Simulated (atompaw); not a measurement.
**Before and after: PAW (atompaw) potential for lawrencium (Lr)**

```json
{
 "Element": "Lr",
 "Generator": "atompaw 4.2.0.5",
 "Type": "PAW",
 "Functional": "PBE",
 "Relativity": "non-relativistic",
 "Frozen core": "[Xe] 4f14 5d10",
 "Valence charge": "25",
 "Reference configuration": "5f14 6s2 6p6 6d0 7s1.75 7p1.25",
 "Partial waves": "6s (bound): rc 2.10 bohr; 7s (bound): rc 3.00 bohr; 6p (bound): rc 1.90 bohr; 7p (bound): rc 3.00 bohr; 6d (bound, empty): rc 2.70 bohr; 6d channel at 1.55 Ry: rc 3.00 bohr; 5f (bound): rc 1.25 bohr; 5f channel at 1.5 Ry: rc 1.25 bohr",
 "Local potential": "troulliermartins scheme with l = 4 at 0 Ry, radius 2.65 bohr",
 "Core correction": "smooth core density matched at 2.65 bohr",
 "Augmentation charge": "sinc compensation charge, radius 2.20 bohr; PAW radius 3.00 bohr; waves and projectors: custom rrkj gramschmidtortho"
}
```

Change: wave 6s (bound): rc 2.10 bohr becomes 6s (bound): rc 2.56 bohr.

Cutoffs: the cutoffs (Ry, on a coarse ladder) from which the occupation-weighted sum of valence levels, in a spherical-Bessel basis at the reference potential, stays within 10 and 1 mRy of its value at 400 Ry; they do not see the model core or the augmentation charge, which bear on the density cutoff.

Task: What does the change do?

Result: The potential gets neither clearly harder nor softer (140 Ry and 230 Ry → 140 Ry and 230 Ry); the f channel sets the loose cutoff, while the largest relative change is in s, which becomes softer; neither file shows a bound ghost.

| quantity | base | changed |
| --- | --- | --- |
| cutoff, loose | 140 Ry | 140 Ry |
| cutoff, tight | 230 Ry | 230 Ry |
| loose cutoff by channel (10 mRy a level) | s 10 Ry, p 18 Ry, f 80 Ry | s 8 Ry, p 18 Ry, f 80 Ry |
| bound ghosts | none | none |
| s: phases at 3.02 bohr within 0.05 rad from the reference energy up to (Ry; the scan ends near 5) | 1.0 | 0.8 |
| p: phases at 3.02 bohr within 0.05 rad from the reference energy up to (Ry; the scan ends near 5) | 2.8 | 2.8 |
| d: phases at 3.02 bohr within 0.05 rad from the reference energy up to (Ry; the scan ends near 5) | 2.2 | 2.2 |
| f: phases at 3.02 bohr within 0.05 rad from the reference energy up to (Ry; the scan ends near 5) | 3.7 | 3.7 |
| lowest overlap eigenvalue by channel | s 0.35, p 0.45, d 0.75, f 0.33 | s 0.42, p 0.45, d 0.75, f 0.33 |

 The cutoffs see the waves, projectors and local potential, not the compensation charge or the core.

Of two timed runs behind this, the shorter took 1.1 s of wall time and the longer 1.2 s, on one thread (processor not recorded).
